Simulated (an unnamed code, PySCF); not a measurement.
Energy difference 2 R1 → P1 + P2, each structure at its B3LYP-D3(BJ)/def2-TZVP stationary point, reached from a drawn start (curvature not checked).
P1, I4Se (SMILES I[Se](I)(I)I) (charge 0, multiplicity 1):
```xyz
5

Se     0.00001     0.00064    -0.00003
I     -0.00504     1.52793     2.20567
I     -0.00758     1.56803    -2.17747
I      2.19635    -1.53947    -0.01527
I     -2.18375    -1.55723    -0.01290
```
R1: I3Se (SMILES I[Se](I)I), charge 0, multiplicity 2.
P2, I2Se (SMILES I[Se]I) (charge 0, multiplicity 1, Z-matrix in Å and degrees):
```
Se
I 1 2.5371
I 1 2.5371 2 104.29
```

P less R. No zero-point or thermal terms; singlets are restricted closed shells; open shells are unrestricted; no spin–orbit coupling.

Codes used: the unnamed code with Gaussian orbitals; PySCF for the D3/D4 terms. No computed number here is a measurement. Elements past Kr take the def2 small-core potentials, without spin–orbit coupling.

Q: One of these levels gives -0.088 eV for the reaction energy. Which one is it?
A) HF/def2-QZVPP
B) PBE-D4/def2-TZVPP
C) r2SCAN/def2-TZVPP
D) CAM-B3LYP/def2-TZVPP

A: D, CAM-B3LYP/def2-TZVPP. The others give 0.742 (HF/def2-QZVPP), -0.213 (PBE-D4/def2-TZVPP), -0.127 (r2SCAN/def2-TZVPP)

Doubts at one or more of the structures used: a spin-contaminated determinant (HF/def2-QZVPP).
